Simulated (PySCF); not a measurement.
Isomers of C9H8FP, mass 166.035 u with the commonest isotopes. Theory: PBE0/pcSseg-1 in PySCF (dipole) on a GFN2-xTB geometry, gas phase. One conformer each, none proved a minimum here; rigid rotors.

Question: Order these by rotational constant C, largest first.
A. `Cp1c(F)cc2ccccc21`
B. `[CH2:1]=[CH:2]/[P:3]=[C:4](\[F:5])[c:6]1[cH:7][cH:8][cH:9][cH:10][cH:11]1` with C1–C2–P3–C4 180°, P3–C4–C6–C7 180°
C. `c12ccccc2[pH]c(c1C)F`
D. `[CH2:1]=[CH:2]/[CH:3]=[P:4]\[c:5]1[cH:6][cH:7][cH:8][c:9]([F:10])[cH:11]1` with C1–C2–C3–P4 -179°, C3–P4–C5–C6 -118°
E. `[CH3:1][C:2]#[C:3][PH:4][c:5]1[cH:6][cH:7][cH:8][c:9]([F:10])[cH:11]1` with C3–P4–C5–C6 -46°

Answer: A (593.8 MHz), C (563.6 MHz), D (519.3 MHz), B (423.9 MHz), E (409.0 MHz).

Question: Order these by radius of gyration √(Σ m r²/M), largest first.
A. `[CH2:1]=[CH:2]/[P:3]=[C:4](\[F:5])[c:6]1[cH:7][cH:8][cH:9][cH:10][cH:11]1` with C1–C2–P3–C4 180°, P3–C4–C6–C7 180°
B. `Cp1c(F)cc2ccccc21`
C. `[CH2:1]=[CH:2]/[CH:3]=[P:4]\[c:5]1[cH:6][cH:7][cH:8][c:9]([F:10])[cH:11]1` with C1–C2–C3–P4 -179°, C3–P4–C5–C6 -118°
D. `[CH3:1][C:2]#[C:3][PH:4][c:5]1[cH:6][cH:7][cH:8][c:9]([F:10])[cH:11]1` with C3–P4–C5–C6 -46°

Answer: D (2.781 Å), A (2.680 Å), C (2.530 Å), B (2.308 Å).

Question: Order these by rotational constant A, largest first.
A. `[CH2:1]=[CH:2]/[CH:3]=[P:4]\[c:5]1[cH:6][cH:7][cH:8][c:9]([F:10])[cH:11]1` with C1–C2–C3–P4 -179°, C3–P4–C5–C6 -118°
B. `[CH3:1][C:2]#[C:3][PH:4][c:5]1[cH:6][cH:7][cH:8][c:9]([F:10])[cH:11]1` with C3–P4–C5–C6 -46°
C. `Cc1c(F)[pH]c2ccccc12`
D. `Cp1c(F)cc2ccccc21`
E. `[CH2:1]=[CH:2]/[P:3]=[C:4](\[F:5])[c:6]1[cH:7][cH:8][cH:9][cH:10][cH:11]1` with C1–C2–P3–C4 180°, P3–C4–C6–C7 180°

Answer: E (2938 MHz), B (2020 MHz), D (1912 MHz), C (1753 MHz), A (1426 MHz).

| SMILES | point group | Ia (u·Å²) | Ib (u·Å²) | Ic (u·Å²) | κ | μa (D) | μb (D) | μc (D) |
| --- | --- | --- | --- | --- | --- | --- | --- | --- |
| C=C/P=C(\F)c1ccccc1 | Cs | 172.01 | 1020.24 | 1192.25 | -0.94 | 0.88 | 0.13 | 0.00 |
| C=C/C=P\c1cccc(F)c1 | C1 | 354.47 | 798.33 | 973.21 | -0.75 | 0.38 | 0.18 | 1.52 |
| Cp1c(F)cc2ccccc21 | C1 | 264.37 | 653.72 | 851.13 | -0.73 | 1.37 | 0.56 | 1.23 |
| CC#CPc1cccc(F)c1 | C1 | 250.13 | 1082.13 | 1235.69 | -0.93 | 1.97 | 1.76 | 0.43 |
| Cc1c(F)[pH]c2ccccc12 | – | 288.29 | 615.37 | 896.66 | -0.57 | 1.50 | 0.83 | 0.63 |
| Cc1[pH]c2ccccc2c1F | – | 288.05 | 609.60 | 890.63 | -0.56 | 0.40 | 0.71 | 0.61 |

Time and hardware: 6 timed runs behind this (PBE0/pcSseg-1 NMR shielding; inputs of 19 atoms) needed 52 s to 2.4 min of wall time each (median 76 s), on one thread of Arm Neoverse N1 or Arm Neoverse V1 (where recorded). Some hosts were shared with other jobs.
